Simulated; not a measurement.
All-electron atom: Db+ in [Rn] 5f14 6d2 7s2. Calculated with a radial shooting solver on a logarithmic mesh with Libxc functionals: Dirac Kohn-Sham, PBE, spin-unpolarised, spherical densities, finite nucleus; open shells fill j = l - 1/2 first; Fermi nuclear charge, rms radius 5.96 fm (estimated from 0.836 A^(1/3) + 0.57 fm).

Radial electron density D(r) = 4 pi r^2 rho(r):

| r (bohr) | D(r) (e/bohr) |
|---|---|
| 0.002288 | 110.0 |
| 0.002684 | 124.5 |
| 0.003125 | 138.2 |
| 0.003667 | 151.7 |
| 0.004269 | 162.9 |
| 0.00501 | 172.1 |
| 0.00588 | 177.6 |
| 0.006845 | 178.8 |
| 0.008032 | 175.9 |
| 0.009351 | 169.9 |
| 0.01097 | 161.9 |
| 0.01288 | 155.1 |
| 0.01499 | 152.6 |
| 0.01759 | 156.7 |
| 0.02048 | 167.7 |
| 0.02403 | 184.4 |
| 0.0282 | 200.7 |
| 0.03283 | 209.3 |
| 0.03853 | 206.4 |
| 0.04486 | 193.6 |
| 0.05264 | 177.9 |
| 0.06177 | 172.3 |
| 0.07191 | 182.0 |
| 0.08439 | 201.0 |
| 0.09904 | 210.3 |
| 0.1153 | 197.1 |
| 0.1353 | 166.6 |
| 0.1575 | 143.8 |
| 0.1848 | 143.7 |
| 0.2169 | 157.7 |
| 0.2525 | 157.6 |
| 0.2963 | 130.2 |
| 0.345 | 93.01 |
| 0.4048 | 66.86 |
| 0.4751 | 60.53 |
| 0.5531 | 60.92 |
| 0.649 | 56.02 |
| 0.7556 | 45.82 |
| 0.8867 | 34.33 |
| 1.041 | 24.99 |
| 1.211 | 17.97 |
| 1.422 | 11.98 |
| 1.655 | 7.663 |
| 1.942 | 4.667 |
| 2.279 | 2.940 |
| 2.653 | 1.973 |
| 3.113 | 1.262 |
| 3.625 | 0.7386 |
| 4.253 | 0.3505 |
| 4.991 | 0.1327 |
| 5.811 | 0.04103 |
| 6.819 | 0.008698 |
| 7.939 | 0.001413 |
| 9.316 | 0.0001388 |

D(r) has 5 maxima, at r = 0.00663, 0.0344, 0.0982, 0.235, 0.536 bohr, and minima at 0.0149, 0.0603, 0.171, 0.475 bohr, inside which lie 2.17, 10.67, 30.39, 63.74 electrons.

The calculation behind this took 0.29 s (wall time) on one thread (processor not recorded).
